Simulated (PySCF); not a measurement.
Positional isomers: azulene cyano. Isolated molecules, 0 K electronic values unless said otherwise. Strings in code marks are SMILES.

The four lowest singlet excitations (Tamm–Dancoff). Method: PySCF with B3LYP-D3(BJ)/def2-TZVP // B3LYP-D3(BJ)/def2-SVP. B3LYP has the VWN-RPA correlation part, as in Gaussian. Excitations are Tamm–Dancoff values on a coarser integration grid. The basis has no diffuse functions, so Rydberg states are missing or too high.

```json
[
 {"state": "S1", "energy (eV)": "2.44", "wavelength (nm)": "508", "oscillator strength": "0.014"},
 {"state": "S2", "energy (eV)": "3.56", "wavelength (nm)": "349", "oscillator strength": "0.047"},
 {"state": "S3", "energy (eV)": "4.46", "wavelength (nm)": "278", "oscillator strength": "0.080"},
 {"state": "S4", "energy (eV)": "5.35", "wavelength (nm)": "232", "oscillator strength": "0.530"}
]
```

### Question
Identify which member gives these states.
(A) `N#Cc1ccccc2cccc1-2`
(B) `N#Cc1ccc2cccc-2cc1`
(C) `N#Cc1cccc2cccc-2c1`

### Answer
C, `N#Cc1cccc2cccc-2c1`
